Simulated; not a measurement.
Values are calculated unless marked as measured or tabulated.
Minus the highest occupied eigenvalue as an estimate of the ionisation energy, Re to Re19+. The LB94 potential has the -1/r tail that LDA and GGA lack but no energy functional. Code: a radial shooting solver on a logarithmic mesh with Libxc functionals. Model: Dirac Kohn-Sham, LB94 model potential, spin-unpolarised, spherical densities, finite nucleus; open shells fill j = l - 1/2 first; Fermi nuclear charge, rms radius 5.3698 fm.

species,configuration,HOMO,-e(HOMO) (eV),<r> (bohr),"IE, NIST (eV)",kind
Re,[Xe] 4f14 5d5 6s2,5d5/2,9.552,1.90,7.834,exp.
Re+,[Xe] 4f14 5d5 6s1,6s1/2,17.665,2.77,16.6,semi-emp.
Re2+,[Xe] 4f14 5d5,5d5/2,27.587,1.78,27,theory
Re3+,[Xe] 4f14 5d4,5d3/2,41.096,1.64,39,theory
Re4+,[Xe] 4f14 5d3,5d3/2,54.776,1.57,52,theory
Re5+,[Xe] 4f14 5d2,5d3/2,69.408,1.50,67,theory
Re6+,[Xe] 4f14 5d1,5d3/2,84.909,1.45,82.71,semi-emp.
Re7+,[Xe] 4f14,5p3/2,145.86,1.17,144.4,semi-emp.
Re8+,[Kr] 4d10 4f14 5s2 5p5,5p3/2,165.36,1.14,165,theory
Re9+,[Kr] 4d10 4f14 5s2 5p4,5p3/2,185.41,1.12,187,theory
Re10+,[Kr] 4d10 4f14 5s2 5p3,5p3/2,205.98,1.11,208,theory
Re11+,[Kr] 4d10 4f14 5s2 5p2,4f7/2,241.55,0.559,236,theory
Re12+,[Kr] 4d10 4f13 5s2 5p2,5p1/2,267.47,1.00,268,theory
Re13+,[Kr] 4d10 4f14 5s2,4f7/2,293.43,0.551,291,theory
Re14+,[Kr] 4d10 4f13 5s2,4f7/2,329.10,0.538,330,theory
Re15+,[Kr] 4d10 4f12 5s2,4f7/2,366.21,0.526,377,theory
Re16+,[Kr] 4d10 4f11 5s2,4f7/2,404.69,0.515,403,theory
Re17+,[Kr] 4d10 4f12,4f7/2,425.51,0.519,429,theory
Re18+,[Kr] 4d10 4f11,4f7/2,465.46,0.509,476,theory
Re19+,[Kr] 4d10 4f10,4f7/2,506.71,0.499,520,theory

Reference values: NIST Atomic Spectra Database (exp. = measured, semi-emp. = semi-empirical, theory = theoretical value adopted there). Spin polarisation and multiplet splitting are left out.

Beside tabulated values, note that spin-unpolarised runs miss the spin-polarisation part of the exchange energy of open shells.

Time and hardware: 20 timed runs behind this took 0.12 to 2.8 s of wall time each (median 0.14 s), on one thread (processor not recorded).
